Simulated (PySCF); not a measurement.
Species: C6H7BF2.
Cartesian coordinates in Å at the PBE0-D3(BJ)/def2-SVP level; atoms count from 1:
```xyz
16
C6H7BF2 angstrom
C      1.7740    1.3209    1.1648
C      0.5360    0.8410    0.9731
C      0.1789   -0.0091   -0.1382
C     -0.9918   -0.5894   -0.5339
B     -2.4072   -0.5388    0.0556
F     -2.6664    0.1307    1.1707
F     -3.4298   -1.1502   -0.5178
C     -0.3505   -1.2377   -1.7454
C      0.9780   -0.5697   -1.2888
H      2.5875    1.0844    0.4722
H      2.0130    1.9634    2.0154
H     -0.2684    1.0867    1.6739
H     -0.3418   -2.3398   -1.7428
H     -0.7325   -0.9005   -2.7226
H      1.3893    0.1817   -1.9823
H      1.7865   -1.2638   -1.0078
```

Level of theory: TDDFT CAM-B3LYP/def2-SVPD, vertical, gas phase, core orbitals frozen in the response in PySCF.

Transition dipole moments from the ground state, in atomic units and in the frame of the coordinates above (overall signs are arbitrary), for the states with f of 0.002 or more among the lowest 6:

```
state  E (hartree)     μx     μy     μz
   S1       0.1815  1.830  0.944  0.666
   S6       0.2614  0.098  0.549  0.775
```

Task: Work out the oscillator strengths.

Result: f = (2/3) ΔE |μ|² with ΔE in hartree (27.2114 eV).

```json
{"state": "S1", "|μ|² (au)": "4.683", "|μ| (D)": "5.50", "f": "0.567"}
{"state": "S6", "|μ|² (au)": "0.912", "|μ| (D)": "2.43", "f": "0.159"}
```

Task: Which bond between heavy atoms lies closest to the direction of the S1 transition dipole?

Result: C8–C9 and C3–C4, at 1° from it; next B5–F7 at 8°.

Task: What angle do the transition dipoles of S1 and S6 make?

Result: |cos θ| = |μa·μb| / (|μa| |μb|) = 0.59, so θ ≈ 54° (taken between 0 and 90°, since the signs are arbitrary).

Task: What peak molar absorption coefficient would the strongest computed level give as a lone Gaussian band 0.3 eV wide at half height?

Result: ε(max) = 2.175×10⁸ f / FWHM, with the width in cm⁻¹. S1: 2.175×10⁸ × 0.5668 / 2420 ≈ 51000 L mol⁻¹ cm⁻¹.

Time: 86 s of wall time. Hardware: an x86-64 server with one thread, no GPU, shared host.

One conformer stands for the species.
